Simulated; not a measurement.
Abstraction of F: SnH3F + C4H9 → SnH3 + C4H9F

Species: SnH3F `[F][SnH3]`, singlet; C4H9 (2-butyl radical) `C[CH]CC`, doublet; SnH3 `[SnH3]`, doublet; C4H9F `CCC(C)F`, singlet. A radical takes F: the energy is the difference in strength between the Sn–F bond broken and the C–F bond made.

Shapes, held fixed at every level: PBE0-D4/def2-TZVP. Flexible molecules stand in one conformer, not always the lowest. Programs: an electronic-structure code. The zero-point and thermal change to 298 K, harmonic and unscaled (PBE0-D4/def2-TZVP), is +7.4 kJ/mol.

```csv
level,kind,ΔH(298 K) (kJ/mol),less CCSD(T)/def2-TZVPP,core time (sum over the molecules)
HF/def2-SVP,Hartree–Fock,+12.0,+5.9,–
HF/def2-TZVPP,Hartree–Fock,+30.0,+23.9,–
PBE-D4/def2-TZVPP,GGA,+9.9,+3.8,33 s
r2SCAN0-D4/def2-TZVPP,global hybrid,+16.7,+10.6,66 s
wB97M-V/def2-TZVPP,range-separated hybrid,+4.1,-2.0,2.1 min
B2PLYP/def2-TZVPP,double hybrid,+15.5,+9.4,63 s
CCSD(T)/def2-SVP,coupled cluster or CI,-10.9,-17.0,1.7 min
CCSD(T)/def2-TZVPP,coupled cluster or CI,+6.1,0.0,2 h
```

The highest level, CCSD(T)/def2-TZVPP, gives ΔH(298 K) = +6.1 kJ/mol; the levels span -10.9 to +30.0. They disagree on the sign: 7 of 8 are positive. The column of differences is taken from that level and isn't an error. No measured value is set beside it here. Open shells run unrestricted. For atoms past krypton def2 sets carry core potentials with scalar relativity. Outer-core shells of Sn are correlated in most correlated rows, in sets that cover them unevenly. Core time is wall time times threads, on shared x86 and Arm servers, and rough.

Timing: 28 timed runs behind this (inputs of 4 to 14 atoms) took 0.75 s to 24 min of wall time each (median 7 s), on 2 to 4 threads of Arm Neoverse V1 (where recorded). For example: PBE-D4/def2-TZVPP single point (4 runs), 1 to 3.9 s each; CCSD(T)/def2-TZVPP single point (4 runs), 7.5 s to 24 min each. The times give a sense of scale, and aren't a controlled comparison. Some hosts were shared with other jobs. The program was a development build.
